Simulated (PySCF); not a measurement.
Isomers of C4H9NSi. The calculation used PySCF 2.14.0, PBE0-D3(BJ)/def2-SVP geometry optimisation, gas phase. Energies are electronic, without zero-point or thermal terms, for one conformer each. No frequencies were run at this level. Point groups hold within 0.08 Å.

Question: Rank from lowest to highest electronic energy at this level (kJ/mol).
A. `[CH2:1]=[N:2][SiH2:3][CH:4]1[CH2:5][CH2:6]1` with C1–N2–Si3–C4 -119°, N2–Si3–C4–C5 85°
B. Si(CN)Me3, `C[Si](C#N)(C)C`

Answer: B (0.0), A (182.1).

```
        SMILES      E (Eh)  E rel (kJ/mol)  dipole (D)  point group     A, B, C (MHz)
C[Si](C)(C)C#N  -501.50134             0.0        4.21            –  3091, 1976, 1975
C=N[SiH2]C1CC1  -501.43199           182.1        1.19           C1  6894, 1565, 1411
```

Q: How do the relative energies change in single points at CAM-B3LYP/def2-SVPD (no added dispersion term) on the same geometries?

A: 
| SMILES | PBE0-D3(BJ)/def2-SVP (kJ/mol) | CAM-B3LYP/def2-SVPD (kJ/mol) | shift |
| --- | --- | --- | --- |
| C[Si](C)(C)C#N | 0.0 | 0.0 | 0.0 |
| C=N[SiH2]C1CC1 | 182.1 | 181.7 | -0.4 |

Each column counts from its own lowest isomer. The order is unchanged; the largest shift is 0.4 kJ/mol.

Wall time of the runs with 15 atoms in the input: TDDFT CAM-B3LYP/def2-SVPD (2 runs), 27 to 92 s each; PBE0-D3(BJ)/def2-SVP geometry optimisation (2 runs), 28 s to 2.5 min each. They ran on one thread of Intel Xeon 6975P-C (where recorded). Each time covers all that its run computed. Some hosts were shared, so the times are rough.
